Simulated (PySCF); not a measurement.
**At(CH3)F2: one run**

At(CH3)F2 (singlet). PySCF 2.14.0, RKS B3LYP, At def2-SVP with ECP60, C def2-SVP, H def2-SVP, F def2-SVP; non-relativistic Hamiltonian with scalar-relativistic core potentials where named; density fitting; no spin-orbit coupling. Purpose: singlet excitations, Tamm-Dancoff B3LYP.

```python
mol = gto.M(atom='''
At    -0.36349     0.00000    -0.31459
C      1.86681     0.00000    -0.64791
H      2.04008     0.00000    -1.73681
H      2.20390     0.93020    -0.15988
H      2.20390    -0.93020    -0.15988
F     -0.21293     2.12559    -0.33185
F     -0.21293    -2.12559    -0.33185''',
    basis={'At': 'def2-SVP', 'C': 'def2-SVP', 'H': 'def2-SVP', 'F': 'def2-SVP'},
    ecp={'At': 'def2-SVP'},
    charge=0, spin=0)
mf = dft.RKS(mol, xc='B3LYP')
mf.grids.atom_grid = (50, 194)
mf = mf.density_fit()  # fitting sets: At def2-universal-JKFIT, C def2-universal-JKFIT, H def2-universal-JKFIT, F def2-universal-JKFIT
mf.conv_tol = 1e-08; mf.max_cycle = 55
mf.kernel(dm0)  # dm0: converged density of the relaxed state
td = mf.TDA(); td.nstates = 8; td.kernel()
```

Run from Python with OMP_NUM_THREADS=2; the lines above give its settings. Where DIIS fails, smearing, a level shift and second-order steps follow.
It took 18 s on 2 threads of Arm Neoverse V1, on a shared host, from an already converged density.

**Question.** Where do the frontier levels lie, over both spins?

**Answer.** HOMO -7.24 eV, LUMO -2.08 eV. 

**Question.** What are the Mulliken charges and spins?

**Answer.** 
```csv
atom,charge (e),spin (e)
At1,0.898,0.000
C2,-0.210,0.000
H3,0.106,0.000
H4,0.106,0.000
H5,0.106,0.000
F6,-0.502,0.000
F7,-0.502,0.000
```

**Question.** Which singlet excitations follow (Tamm-Dancoff, 8 states)?

**Answer.** 
```json
{"state": "1", "eV": "4.10", "oscillator strength": "0.0000"}
{"state": "2", "eV": "4.43", "oscillator strength": "0.0000"}
{"state": "3", "eV": "5.67", "oscillator strength": "0.0006"}
{"state": "4", "eV": "5.68", "oscillator strength": "0.0263"}
{"state": "5", "eV": "6.04", "oscillator strength": "0.0001"}
{"state": "6", "eV": "6.06", "oscillator strength": "0.0011"}
{"state": "7", "eV": "6.14", "oscillator strength": "0.0101"}
{"state": "8", "eV": "6.15", "oscillator strength": "0.0054"}
```
Functionals without range separation put charge-transfer states too low; the basis has no diffuse functions.

The geometry was relaxed with PBE (At def2-SVP with ECP60, C def2-SVP, H def2-SVP, F def2-SVP).
